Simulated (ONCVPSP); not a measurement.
# Pseudopotential generation for gadolinium: ONCV, Wu-Cohen, scalar-relativistic.

Gd (Z = 64), optimised norm-conserving Vanderbilt (ONCV), made with ONCVPSP 4.0.1 (Wu-Cohen, scalar-relativistic). Core [Xe], reference 4f6 5d2 6s2. Waves: 6s: rc 2.70 bohr, ncon 4, nbas 9, qcut 2.4 1/bohr, 2 projectors, debl 2.2 Ha; p scattering state at 0.34 Ha: rc 3.05 bohr, ncon 3, nbas 7, qcut 3 1/bohr, 1 projector; 5d: rc 2.85 bohr, ncon 3, nbas 8, qcut 6.4 1/bohr, 1 projector; 4f: rc 0.90 bohr, ncon 4, nbas 9, qcut 23.1 1/bohr, 1 projector. Local part: polynomial inside 0.65 bohr (lpopt 5, dvloc0 -1 Ha). Core correction: Teter function, fcfact 5.5, rcfact 1.

In the p channel the program set the typed energies aside and used 0.050 Ha.

All-electron outer shells of the reference configuration (Wu-Cohen, scalar-relativistic, ld1.x):

```tsv
shell	level (eV)	outermost node (bohr)	outermost maximum (bohr)
5p	-30.04	0.70	1.34
4f	-15.27	–	0.56
6s	-4.45	1.57	3.25
5d	-3.60	0.78	1.85
```

Results:

- Cutoffs needed: 187 Ha and 209 Ha (the cutoffs (Ha) at which the residual kinetic energy of the hardest occupied pseudo-wave falls to 1 and 0.1 mHa per electron)
- Ghost test: ghosts flagged at negative energy: s at -913.0 eV, s at -187.7 eV, p at -611.6 eV, p at -79.6 eV, d at -92.1 eV (a further GHOST(-) flag falls on a real empty level of the atom); GHOST(+) flagged for s at 67.1 eV; a true bound ghost makes a file unfit for plane-wave use
- Configuration tests: 3 of 4 tests not solved or not reliable
- rms error of d²Exc/dni dnj: 16.70 mHa without and 15.18 mHa with the model core

Generation and tests took about 6 s on one core of a shared server CPU.
